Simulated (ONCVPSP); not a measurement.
**polonium (Po): excitation energies, all-electron against ONCV**

ONCVPSP 4.0.1 input, shortened (lines: element, Z, core and valence counts, functional; n l f; lmax; l rc ep ncon nbas qcut; lloc lpopt rc5 dvloc0; l nproj debl; icmod fcfact rcfact), PBEsol, scalar-relativistic:

```
  Po 84.00   13    2  -116133      upf
    1    0    2.00
    2    0    2.00
    2    1    6.00
    3    0    2.00
    3    1    6.00
    3    2   10.00
    4    0    2.00
    4    1    6.00
    4    2   10.00
    4    3   14.00
    5    0    2.00
    5    1    6.00
    5    2   10.00
    6    0    1.75
    6    1    4.25
    2
    0    1.80    0.00    4    8    2.90
    1    2.35    0.00    4    7    2.90
    2    2.45    0.15    4    7    4.10
    4    5    1.50   -1.00
    0    2    2.70
    1    2    1.10
    2    1    2.00
    0    0.00    0.00
```

Energies are relative to the spin-unpolarised reference configuration 6s1.75 6p4.25; without spin polarisation the order of configurations can differ from experiment.

```tsv
valence configuration	charge	ΔE all-electron (eV)	error AE − PS (meV)
6s2 6p4	0	-2.841	+0.8
6s2 6p3	+1	6.406	-8.9
6s2 6p2	+2	23.457	-44
```

Problem. What are ΔE and the potential's error for 6s0 6p6?

Solution. ΔE = 20.470 eV all-electron; the error (AE − PS) is +19 meV.

Levels in the configuration 6s2 6p4:

```json
{"level": "6s", "all-electron (eV)": "-16.972", "pseudo (eV)": "-16.974"}
{"level": "6p", "all-electron (eV)": "-5.649", "pseudo (eV)": "-5.649"}
```

Note: ghosts flagged at negative energy: s at -28.7 eV; GHOST(+) flagged for d at 6.6 eV, p at 29.1 eV. A true bound ghost makes a file unfit for plane-wave use.

Timing: the ONCVPSP run behind this took 6.5 s (wall time) on one thread (processor not recorded).
